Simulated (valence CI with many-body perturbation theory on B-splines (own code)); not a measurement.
The numbers below are computed, except where a source is named.
# A CI+MBPT run for Sg³³⁺

The program does CI of the valence electrons with many-body perturbation theory for a frozen closed Dirac-Fock core.

Command, and the settings that its task file holds:

```sh
python run_cv.py task.json out
```

```
atom Sg  Z=106  mass_number=269  rms_radius_fm=5.9666
core [Xe] 4f14
valence 5d6
avg = 1
basis = S
breit = 1
cap = 10000
capref = 1200
cscale = 1
de = 0.0
dress = 0
eps = 2e-08
h = 0.27
hh = 1
l2 = 3
lcore = 6
maxit = 60
n2 = 5
natural = 1
nlev = 20
nno = [3, 3, 3, 3, 1]
nroot = 26
nsp = [3, 3, 2, 2, 0]
pt2 = 1
qed = 1
rpa = 1
s1 = 1
s2 = 1
s3 = 1
screen = 1
tol = 2e-05
```

(1) What became of the run, and why?

Results:

(1) It gave no result: the electrons of core and valence do not add up to the charge. The program said: "core and valence hold 74 electrons, the ion has 73".
